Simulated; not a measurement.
C₃H₇B. The species carries charge 0 and has multiplicity 1. The bonds changed during the relaxation, so this is another structure than the one it started from.

Cartesian coordinates in Å:
```
B -0.8300 0.0723 -0.4097
C 0.8658 0.2220 -0.9010
C 0.5992 0.3853 0.4687
C -0.1974 -0.5751 1.1140
H -1.1522 -0.9255 -0.9736
H -1.5429 1.0281 -0.4080
H 1.2064 1.0826 -1.4615
H 1.1495 -0.7454 -1.2941
H 0.5851 1.3970 0.8614
H -0.0316 -1.6308 0.9441
H -0.6520 -0.3103 2.0596
```

Q: List the harmonic frequencies (cm⁻¹, unscaled) at PBE0-D4/def2-TZVP. (Estimate.)

A: Computed: 186, 389, 600, 713, 756, 765, 789, 925, 952, 961, 983, 988, 1056, 1074, 1167, 1264, 1270, 1435, 1514, 1561, 2595, 2688, 3171, 3172, 3184, 3261, 3262.

Q: Is this a minimum?

A: Yes, all 27 modes are real.

Q: Give the ideal-gas thermochemistry at 298.15 K and 1 bar (rigid rotor, harmonic oscillator; point group Cs, symmetry number 1).

A: Zero-point energy 243.3 kJ/mol; H(298) − E = 257.9 kJ/mol; entropy 279.8 J/(mol·K), of which translation 158.6, rotation 98.0, vibration 23.2; G(298) − E = 174.5 kJ/mol.

Wall-clock times of runs on this molecule (11 atoms): PBE0-D4/def2-TZVP relaxation, 23 s; PBE0-D4/def2-TZVP vibrational analysis, 2.5 min. They ran on 2 threads (processor not recorded). The program was a development build.
